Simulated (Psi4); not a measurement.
bromotrifluoromethane (CBrF3), singlet, at a GFN2-xTB geometry. Base run: TPSS/STO-3G run with Psi4.

Psi4 was given this input:
```
memory 2 GB

molecule mol {
0 1
  F    -1.255211   -0.590163   -1.107334
  C    -0.817884    0.019610   -0.022939
  F    -1.315279   -0.587090    1.037016
  F    -1.240675    1.268630   -0.036572
  Br    1.120223   -0.026859    0.031418
}

set basis sto-3g
set reference rks

energy('tpss')
print_variables()
```

Variants of this job, named by their change:

| change | basis functions | E (Eh) | dipole (D) | core-seconds (rough) |
|---|---|---|---|---|
| base | 38 | -2878.79731 | 1.26 | 8 |
| basis = cc-pVDZ | 83 | -2911.71134 | 0.01 | 20 |
| basis = def2-SVP | 88 | -2911.15143 | 0.12 | 10 |
| basis = 6-31G* | 95 | -2911.40970 | 0.14 | 10 |
| basis = aug-cc-pVDZ | 128 | -2911.74281 | 0.21 | 20 |
| basis = def2-SVPD | 130 | -2911.17857 | 0.30 | 20 |
| basis = pcseg-2 | 163 | -2911.90872 | 0.24 | 30 |
| basis = cc-pVTZ | 163 | -2911.89817 | 0.12 | 40 |
| basis = def2-TZVP | 172 | -2911.87088 | 0.19 | 30 |
| basis = def2-TZVPP | 172 | -2911.87088 | 0.19 | 20 |
| basis = aug-cc-pVTZ | 243 | -2911.90502 | 0.23 | 70 |
| basis = cc-pVQZ | 288 | -2911.93173 | 0.20 | 70 |
| basis = def2-QZVPP | 317 | -2911.94200 | 0.24 | 80 |

Totals compare only among sets that treat the same electrons; sets with core potentials leave the core out.
